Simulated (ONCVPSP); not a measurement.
Building the ONCV potential for Bk (LDA (Perdew-Zunger), scalar-relativistic).

- Element: Bk (Z = 97)
- Generator: ONCVPSP 4.0.1
- Type: optimised norm-conserving Vanderbilt (ONCV)
- Functional: LDA (Perdew-Zunger)
- Relativity: scalar-relativistic
- Frozen core: [Xe] 4f14 5d10
- Valence charge: 19
- Reference configuration: 5f9 6s2 6p6 7s2
- Partial waves: 6s+7s: rc 1.70 bohr, ncon 4, nbas 8, qcut 9.2 1/bohr, 2 projectors; 6p: rc 2.35 bohr, ncon 4, nbas 7, qcut 5.6 1/bohr, 1 projector; d scattering state at 0.03 Ha: rc 2.15 bohr, ncon 4, nbas 9, qcut 5.1 1/bohr, 2 projectors, debl 4 Ha; 5f: rc 1.35 bohr, ncon 3, nbas 7, qcut 11.7 1/bohr, local
- Local potential: the f channel
- Core correction: none

All-electron outer shells of the reference configuration (LDA (Perdew-Zunger), scalar-relativistic, ld1.x):

```json
{"shell": "6s", "level (eV)": "-54.72", "outermost node (bohr)": "0.70", "outermost maximum (bohr)": "1.21"}
{"shell": "6p", "level (eV)": "-23.93", "outermost node (bohr)": "0.80", "outermost maximum (bohr)": "1.47"}
{"shell": "7s", "level (eV)": "-4.14", "outermost node (bohr)": "1.59", "outermost maximum (bohr)": "3.28"}
{"shell": "5f", "level (eV)": "-3.73", "outermost node (bohr)": "0.39", "outermost maximum (bohr)": "0.89"}
```

Problem. Does the generator finish with these settings?

Solution. No. ONCVPSP 4.0.1 stopped with "ERROR pspot: first pseudo wave function has node, program will stop": the optimised pseudo-wave of the first projector has a node, so the radial equation cannot be inverted for a potential. It happened in the s channel.

Run time: the ONCVPSP run behind this lasted 0.25 s of wall time on one thread (processor not recorded).
